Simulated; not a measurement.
Ar4+, 14 electrons, occupied as [Ne] 3s1.75 3p2 4p0.25 (fractional occupations, a model configuration).

Method: scalar-relativistic Kohn-Sham, XLYP, spin-unpolarised, spherical densities, finite nucleus; Fermi nuclear charge, rms radius 3.4274 fm; computed with a radial shooting solver on a logarithmic mesh with Libxc functionals.

Energy parts (Ry):
part                       energy
total                 -1047.53696
kinetic                1053.30304
electron-nucleus      -2428.75314
Hartree                 386.17449
exchange-correlation    -58.26136

Orbitals (lengths in bohr, moments of r in powers of bohr; r(90%) holds 90 % of the orbital's charge):
orbital,occ.,eigenvalue (Ry),<1/r>,<r^2>,<r>,r(90%)
1s,2,-234.9685,17.70,0.009881,0.08570,0.153
2s,2,-27.03823,3.563,0.2022,0.4129,0.644
2p,6,-22.14519,3.468,0.1743,0.3747,0.620
3s,1.75,-6.12884,1.123,1.775,1.246,1.84
3p,2,-4.94090,1.029,2.035,1.326,2.00
4p,0.25,-2.03595,0.4495,10.64,3.070,4.41

The highest occupied level is 4p at -27.700 eV. Summed over all electrons, <r^2> = 11.31 bohr^2, which gives a Langevin (diamagnetic) susceptibility term of -8.95 x 10^-6 cm^3/mol. The density falls to 0.001 e/bohr^3 at r = 3.21 bohr. The electron density at the nucleus is 4365 e/bohr^3 (large components only).

Timing: the run behind this took 0.08 s of wall time on one thread (processor not recorded).
